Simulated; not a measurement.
The numbers below are computed, except where a source is named.
Dynamic dipole polarisability and lines of the radon ion Rn7+, [Xe] 4f14 5d10 6s1. Level of theory: scalar-relativistic Kohn-Sham, LDA (Slater exchange, VWN5 correlation), spin-polarised, spherical densities, finite nucleus; open shells are filled with parallel spins first (spin-orbit coupling, left out, can overturn this in heavy ions); Fermi nuclear charge, rms radius of each element as measured or else 0.836 A^(1/3) + 0.57 fm (a radial shooting solver on a logarithmic mesh with Libxc functionals). Time-dependent linear response with the Hartree and adiabatic LDA kernel, continuum included through the Sternheimer equations, no spin-orbit coupling, so fine structure and intercombination lines are absent. Lines are the poles of the dipole polarisability below minus the highest occupied eigenvalue, found on a grid refined at the orbital gaps; the lowest seven at most are given, and weak or close lines can be missed. The first line takes the name of the lowest orbital gap if no other gap lies below it; otherwise a line is named after a gap within 0.6 % of it, if that gap stands alone.

| photon energy (eV) | alpha (bohr^3) |
|---|---|
| 0 | 3.109 |
| 4.902 | 3.202 |
| 14.707 | 4.625 |
| 24.512 | -1.980 |
| 34.316 | 1.250 |
| 44.121 | 2.358 |
| 53.926 | -21.14 |
| 63.730 | 2.035 |
| 73.535 | 3.985 |

Lines (eV, oscillator strength): 20.840 (59.49 nm, 6s-6p), f = 0.859; 53.564 (23.15 nm, unassigned), f = 1.21; 57.207 (21.67 nm, 6s-7p), f = 0.0258; 73.003 (16.98 nm, 6s-8p), f = 0.116; 80.153 (15.47 nm, unassigned), f = 5.35. Higher lines, where found, are left out when the end of the mesh affects them. Those listed give 78 % of the static polarisability (sum of f/w^2). Orbital energy gaps for comparison: 6s-6p 20.079 eV; 5d-6p 51.785 eV; 5d-6p down 52.604 eV; 6s-7p 57.504 eV; 5d-5f 70.218 eV. At laser wavelengths: 1550 nm 3.111, 1064 nm 3.114, 780 nm 3.118, 532 nm 3.129, 355 nm 3.155, 266 nm 3.192, 193 nm 3.274 bohr^3.

Time and hardware: the run behind this needed 18 s on one thread (processor not recorded).
